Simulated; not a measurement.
Input (CCSD(T)/aug-cc-pVDZ):

Input:
```yaml
crystal:
  periodic: [false, false, false]
  atoms:
    - {symbol: C, position_ang: [-1.37218807, -0.26594811, 1.24145742]}
    - {symbol: C, position_ang: [-0.76315994, -0.31596982, -0.12089701]}
    - {symbol: C, position_ang: [-1.01720872, 0.99648997, -0.87164152]}
    - {symbol: C, position_ang: [-1.36868695, -1.48929042, -0.91150586]}
    - {symbol: C, position_ang: [0.77628659, -0.57095879, -0.01261059]}
    - {symbol: C, position_ang: [1.53224643, 0.47817830, 0.73712162]}
    - {symbol: C, position_ang: [2.50128479, 1.22797364, 0.22795037]}
    - {symbol: H, position_ang: [-1.61069125, 0.67364290, 1.72032302]}
    - {symbol: H, position_ang: [-1.48975498, -1.17442679, 1.81870195]}
    - {symbol: H, position_ang: [-2.08825605, 1.16475232, -0.99715550]}
    - {symbol: H, position_ang: [-0.59684758, 1.84649046, -0.33337583]}
    - {symbol: H, position_ang: [-0.55844764, 0.97007634, -1.86250912]}
    - {symbol: H, position_ang: [-2.44431729, -1.35668835, -1.03705516]}
    - {symbol: H, position_ang: [-1.20239901, -2.43647824, -0.39404979]}
    - {symbol: H, position_ang: [-0.91506771, -1.56090301, -1.90279131]}
    - {symbol: H, position_ang: [0.91584398, -1.53855372, 0.48142204]}
    - {symbol: H, position_ang: [1.18095320, -0.66565267, -1.02465207]}
    - {symbol: H, position_ang: [1.24432558, 0.62116599, 1.77515796]}
    - {symbol: H, position_ang: [3.01742302, 1.97194305, 0.82130502]}
    - {symbol: H, position_ang: [2.81579093, 1.12178313, -0.80456798]}
basis:
  gaussian:
    orbitals: aug-cc-pVDZ
magnetization: {spin_polarized: true, initial_magnetization: 1}
correlation: {method: ccsd_t, electrons: outside_noble_gas}
output: {forces: true}
```

Output:

```
Functional definition: HF
integrals: 4.43 GiB planned
2759 factors; integrals over basis functions are off by at most 7.8e-4 eV
1.61 GiB of device memory are held for the factors and their scratch space
mean field: 2.42 GiB planned
mean field evaluation 1: about -7410.7455 eV, gradient 3.4e1 eV
mean field evaluation 2: about -7410.7514 eV, gradient 3.4e1 eV
mean field evaluation 4: about -7417.9084 eV, gradient 4.3e0 eV
mean field evaluation 8: about -7418.0556 eV, gradient 2.1e-1 eV
mean field evaluation 16: about -7418.0332 eV, gradient 1.3e0 eV
mean field evaluation 32: about -7418.0544 eV, gradient 9.2e-2 eV
mean field -7418.05647806 eV, -272.6085474293 hartree, gradient 2.4e-6 eV, S^2 0.763051; 2 other end points of the search recorded, 0 dependent functions left out
7 core orbitals not correlated
reference -7418.05647806 eV, -272.6085474293 hartree; 21, 20 occupied and 250, 251 virtual orbitals, 2759 factors
densities: 47.80 GiB planned
second order -27.30113494 eV of doubles, -0.00000000 eV of singles
coupled cluster: 34.01 GiB planned
cycle   1  -28.77365173 eV  change    -1.5e0 eV  update   1.1e-1
cycle   2  -29.54118604 eV  change   -7.7e-1 eV  update   3.5e-2
cycle   3  -29.69065807 eV  change   -1.5e-1 eV  update   1.6e-2
cycle   4  -29.69232691 eV  change   -1.7e-3 eV  update   5.2e-3
cycle   5  -29.69228675 eV  change    4.0e-5 eV  update   2.2e-3
cycle   6  -29.69234381 eV  change   -5.7e-5 eV  update   8.5e-4
cycle   7  -29.69227135 eV  change    7.2e-5 eV  update   3.5e-4
cycle   8  -29.69235478 eV  change   -8.3e-5 eV  update   1.5e-4
cycle   9  -29.69233691 eV  change    1.8e-5 eV  update   5.6e-5
cycle  10  -29.69230165 eV  change    3.5e-5 eV  update   2.2e-5
cycle  11  -29.69231168 eV  change   -1.0e-5 eV  update   1.0e-5
cycle  12  -29.69231674 eV  change   -5.1e-6 eV  update   4.5e-6
cycle  13  -29.69232008 eV  change   -3.3e-6 eV  update   2.0e-6
cycle  14  -29.69232178 eV  change   -1.7e-6 eV  update   9.8e-7
cycle  15  -29.69232196 eV  change   -1.8e-7 eV  update   4.9e-7
cycle  16  -29.69232182 eV  change    1.3e-7 eV  update   2.5e-7
cycle  17  -29.69232182 eV  change    6.2e-9 eV  update   1.1e-7
perturbative correction -1.08387334 eV, -0.0398316106 hartree
the calculation of the forces begins
1.61 GiB of device memory are held for the factors and their scratch space
Total energy: -7448.83267321 eV, -273.7395517405 hartree
Atom 0 at    -1.372188    -0.265948     1.241457 Å, force    -0.078401     0.004265     0.030747 eV/Å
Atom 1 at    -0.763160    -0.315970    -0.120897 Å, force     0.235246    -0.021907    -0.233672 eV/Å
Atom 2 at    -1.017209     0.996490    -0.871642 Å, force     0.039808    -0.120144     0.075318 eV/Å
Atom 3 at    -1.368687    -1.489290    -0.911506 Å, force     0.078307     0.131489     0.076134 eV/Å
Atom 4 at     0.776287    -0.570959    -0.012611 Å, force    -0.300010    -0.066567    -0.065956 eV/Å
Atom 5 at     1.532246     0.478178     0.737122 Å, force    -0.927488    -0.596842     0.528115 eV/Å
Atom 6 at     2.501285     1.227974     0.227950 Å, force     0.895915     0.696632    -0.499232 eV/Å
Atom 7 at    -1.610691     0.673643     1.720323 Å, force    -0.114683     0.477848     0.252175 eV/Å
Atom 8 at    -1.489755    -1.174427     1.818702 Å, force    -0.053053    -0.451279     0.292494 eV/Å
Atom 9 at    -2.088256     1.164752    -0.997155 Å, force    -0.496780     0.071569    -0.050733 eV/Å
Atom 10 at    -0.596848     1.846490    -0.333376 Å, force     0.193059     0.394122     0.269079 eV/Å
Atom 11 at    -0.558448     0.970076    -1.862509 Å, force     0.219991    -0.030665    -0.456800 eV/Å
Atom 12 at    -2.444317    -1.356688    -1.037055 Å, force    -0.504297     0.071418    -0.052031 eV/Å
Atom 13 at    -1.202399    -2.436478    -0.394050 Å, force     0.080951    -0.430429     0.252418 eV/Å
Atom 14 at    -0.915068    -1.560903    -1.902791 Å, force     0.218757    -0.024225    -0.452779 eV/Å
Atom 15 at     0.915844    -1.538554     0.481422 Å, force     0.057696    -0.437148     0.219338 eV/Å
Atom 16 at     1.180953    -0.665653    -1.024652 Å, force     0.184271    -0.035123    -0.485065 eV/Å
Atom 17 at     1.244326     0.621166     1.775158 Å, force    -0.119289     0.073648     0.504464 eV/Å
Atom 18 at     3.017423     1.971943     0.821305 Å, force     0.240929     0.350731     0.285373 eV/Å
Atom 19 at     2.815791     1.121783    -0.804568 Å, force     0.149071    -0.057392    -0.489386 eV/Å
Dipole moment:    -0.014077    -0.031187    -0.026770 e Å
```
